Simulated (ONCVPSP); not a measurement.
Pseudopotentials across the periodic table

Generated with ld1.x 7.5 (TM, RRKJ, ultrasoft, PAW), atompaw 4.2 or ONCVPSP 4.0.1. The cutoff is in Ry: for ld1.x and atompaw files where the sum of valence levels is converged to 10 mRy in a Bessel basis, for ONCV files where the hardest occupied wave has 1 mHa per electron of residual kinetic energy. The error is the largest all-electron minus pseudo excitation energy over each file’s own four to seven test configurations (ionisations up to +4, promotions, holes and added fractions of an electron), all of which were solved. The labels leave out finer settings (local radius, basis sizes, second energies), which also bear on the numbers. Spin-polarised tests are not counted. The rows are a selection from randomly drawn settings: files with unsolved tests, undetermined cutoffs or missed reference levels are left out.

A true bound ghost makes a file unfit for plane-wave use even where its test errors are small: the radial tests pick states by their node count and pass the ghost by.

```tsv
element	potential	cutoff (Ry)	largest error (meV)	bound ghosts
K	ONCV, PBE, fully relativistic, rc 1.75/1.35/1.80 (spd), local smoothed, core correction yes, reference 3s2 3p6, qcut 8.2/7.4/5.8, projectors 1/2/2	43	+43	none
Pd	ONCV, LDA (Perdew-Wang 92), scalar-relativistic, rc 1.40/1.45/1.75 (spd), local smoothed, core correction yes, reference 4s2 4p6 4d9.75, qcut 9.7/11.9/9.9, projectors 3/2/1	71	+0.2	none
Sm	ONCV, PBEsol, scalar-relativistic, rc 1.45/1.60/2.10 (spd), local smoothed, core correction yes, reference 5s2 5p6 5d1, qcut 4.3/5.1/5, projectors 3/3/2	103	-51	none
Pb	ONCV, PBE, scalar-relativistic, rc 2.05/1.65/1.30 (spd), local smoothed, core correction yes, reference 5p6 5d10 6s2 6p2, qcut 3/7.9/6.7, projectors 2/2/1	48	-23	s
Fm	ONCV, revPBE, scalar-relativistic, rc 2.30/2.30/2.45/1.60 (spdf), local f, core correction yes, reference 5f12 6s2 6p6 7s2, qcut 4.6/5.5/3.5/8.6, projectors 2/1/2/0	72	-259	p
```

(1) Fill in the row for Hf: ONCV, LDA (Perdew-Wang 92), scalar-relativistic, rc 1.85/1.95/2.00 (spd), local smoothed, core correction yes, reference 5s2 5p6 5d2 6s1.75 6p0.25, qcut 8.2/5.9/4.9, projectors 2/2/3.

(2) Fill in the row for Gd: ONCV, PBE, scalar-relativistic, rc 2.50/2.00/2.50/0.75 (spdf), local smoothed, core correction yes, reference 4f7 5s2 5p6 5d2 6s1, qcut 4.4/5.7/4.4/15.3, projectors 2/2/2/2.

(3) Fill in the row for Tc: ONCV, LDA (Perdew-Zunger), scalar-relativistic, rc 1.85/1.30/1.40 (spd), local smoothed, core correction no, reference 4s2 4p6 4d5.5 5s1.5, qcut 5.3/6/7.2, projectors 2/2/2.

Results:

(1) cutoff 40 Ry, largest error +2.4 meV, bound ghosts: none.

(2) cutoff 947 Ry, largest error -56 meV, bound ghosts: s, p.

(3) cutoff 113 Ry, largest error -4.5 meV, bound ghosts: none.

Run times: 8 timed runs behind this took 2.5 to 10 s of wall time each (median 5 s), on one thread (processor not recorded).
